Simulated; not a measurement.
The numbers below are computed, except where a source is named.
Question: Coulomb parameter of the 5f shell of the neptunium ion Np3+ in the model configuration [Rn] 5f2.5 7s1.5, as a second difference U = [E(n + 0.5) + E(n - 0.5) - 2 E(n)] / (0.5)^2 with all orbitals relaxed. "Bare": the charge of the atom changes with n. "Screened": the 7s shell takes up the change at fixed total charge, which measures U(5f,5f) + U(7s,7s) - 2 U(5f,7s). Code: a radial shooting solver on a logarithmic mesh with Libxc functionals. Model: scalar-relativistic Kohn-Sham, r2SCAN, spin-unpolarised, spherical densities, finite nucleus; meta-GGA in the generalised Kohn-Sham scheme; Fermi nuclear charge, rms radius 5.7436 fm. Estimate both.

Answer: U(bare) = 14.612 eV, U(screened by 7s) = 3.914 eV, against the Slater integral F0(5f,5f) = 19.621 eV with frozen orbitals.

Cost: 5 timed runs behind this took 0.15 to 0.16 s of wall time each (median 0.15 s), on one thread (processor not recorded).
